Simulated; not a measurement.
One change: `C=[C]([AlH2])[SiH2]O` becomes `C=C[SiH2]O`.

PBE0-D4/def2-TZVP geometries, multiplicity 1. Each molecule was computed in one conformer, which needn't be the lowest.

```
                                                                                  property  `C=[C]([AlH2])[SiH2]O`
                                                     HOMO energy (ωB97M-V/def2-TZVPP) / eV                   -9.76
                                                         HOMO energy (PBE/def2-TZVPP) / eV                   -6.39
                                                         LUMO energy (PBE/def2-TZVPP) / eV                   -2.60
ideal-gas entropy at 298 K and 1 bar (rigid rotor, harmonic PBE0-D4/def2-TZVP) / J/(mol·K)                     376
                                            zero-point energy (PBE0-D4/def2-TZVP) / kJ/mol                   201.8
                                                     HOMO–LUMO gap (B3LYP/def2-TZVPP) / eV                    5.48
```

**Question.** Give the same properties after the change, and the shifts. (Estimate.)

**Answer.** The program gave:
```tsv
property	`C=C[SiH2]O`	shift
HOMO energy (ωB97M-V/def2-TZVPP) / eV	-10.20	-0.44
HOMO energy (PBE/def2-TZVPP) / eV	-6.82	-0.43
LUMO energy (PBE/def2-TZVPP) / eV	-1.48	1.12
ideal-gas entropy at 298 K and 1 bar (rigid rotor, harmonic PBE0-D4/def2-TZVP) / J/(mol·K)	316	-60
zero-point energy (PBE0-D4/def2-TZVP) / kJ/mol	193.1	-8.7
HOMO–LUMO gap (B3LYP/def2-TZVPP) / eV	7.04	1.56
```

With PBE0 the HOMO falls by 0.36 eV and the LUMO rises by 1.26 eV, so the gap widens by about 1.62 eV. PBE moves the HOMO by -0.43 eV and ωB97M-V by -0.44 eV. The zero-point energy changes by -8.7 kJ/mol with -6 modes. Modes under 60 cm⁻¹, often nearly free rotors, make the harmonic entropy too high.

B3LYP here is the variant with VWN-RPA as its local correlation; programs differ in this.

Positive LUMOs are unbound, so they and the gaps depend on the basis.

Wall-clock times of runs on species here (10 to 12 atoms): PBE0-D4/def2-TZVPP single point (2 runs), 3.5 to 5.5 s each; B97M-V/def2-TZVPP single point (2 runs), 11 to 19 s each; wB97M-V/def2-TZVPP single point (2 runs), 13 to 23 s each; PBE0-D4/def2-TZVP relaxation (2 runs), 61 s to 2.8 min each; PBE0-D4/def2-TZVP vibrational analysis (2 runs), 2.9 to 4 min each. They ran on 2 to 4 threads (processor not recorded). The program was a development build.
